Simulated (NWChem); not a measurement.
```json
[
 {"": "A", "SMILES": "[SH][Be][SH]", "formula": "BeH2S2", "geometry optimised at": "PBE0/def2-SVP"},
 {"": "B", "SMILES": "[NH2][Pb][SH]", "formula": "PbNH3S, singlet", "geometry optimised at": "PBE0/def2-SVP"},
 {"": "C", "SMILES": "F[Si](O)(O)F", "formula": "SiH2O2F2", "geometry optimised at": "PBE0/def2-SVP"},
 {"": "D", "SMILES": "N[Si]S", "formula": "SiNH3S, singlet", "geometry optimised at": "PBE0/def2-SVP"}
]
```

Problem. Rank by vertical ionisation energy (ΔSCF), lowest first, as NWChem gives it at PBE/def2-SVP; def2 core potentials past Kr. Flexible species stand in one conformer each, which need not be the lowest.

Solution. B (8.15 eV), D (8.63 eV), A (9.60 eV), C (11.78 eV)
